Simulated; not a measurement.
The bismuth ion Bi+, 82 electrons, occupied as [Hg] 6p2 (the NIST ground configuration).

All-electron calculation, scalar-relativistic Kohn-Sham, PBE, spin-polarised, spherical densities, point nucleus; open shells are filled with parallel spins first (spin-orbit coupling, left out, can overturn this in heavy ions). Program: a radial shooting solver on a logarithmic mesh with Libxc functionals.

Energy parts (eV):
part                       energy
total                  -585874.95
kinetic                 664830.81
electron-nucleus      -1464144.06
Hartree                 224169.21
exchange-correlation    -10730.91

Orbitals (lengths in bohr, moments of r in powers of bohr; r(90%) holds 90 % of the orbital's charge):
orbital	occ.	eigenvalue (eV)	<r>	r(90%)
1s up	1	-90696.97	0.01578	0.0290
1s down	1	-90696.94	0.01578	0.0290
2s up	1	-16302.09	0.06646	0.103
2s down	1	-16302.08	0.06646	0.103
2p up	3	-13942.52	0.06055	0.0988
2p down	3	-13942.50	0.06055	0.0988
3s up	1	-3941.259	0.1716	0.252
3s down	1	-3941.244	0.1716	0.252
3p up	3	-3267.342	0.1737	0.260
3p down	3	-3267.324	0.1737	0.260
3d up	5	-2591.565	0.1575	0.244
3d down	5	-2591.549	0.1575	0.244
4s up	1	-910.8748	0.3770	0.540
4s down	1	-910.8484	0.3770	0.540
4p up	3	-690.1326	0.4026	0.583
4p down	3	-690.1041	0.4026	0.583
4d up	5	-438.1312	0.4225	0.628
4d down	5	-438.0989	0.4225	0.628
5s up	1	-165.8734	0.8308	1.18
5s down	1	-165.7961	0.8309	1.18
4f up	7	-160.6653	0.4410	0.698
4f down	7	-160.6279	0.4410	0.698
5p up	3	-103.9422	0.9484	1.37
5p down	3	-103.8633	0.9478	1.36
5d up	5	-35.2207	1.236	1.86
5d down	5	-34.9600	1.226	1.84
6s up	1	-22.6188	2.131	3.09
6s down	1	-21.3651	2.112	3.07
6p up	2	-12.0356	2.783	4.10
6p down	0	-10.5721	2.799	4.15

The highest occupied level is 6p up at -12.036 eV. Spin moment in Bohr magnetons: 2.

Run time: the calculation behind this needed 0.33 s of wall time on one thread of Arm Neoverse V2. The host was shared with other jobs, which can slow a run.
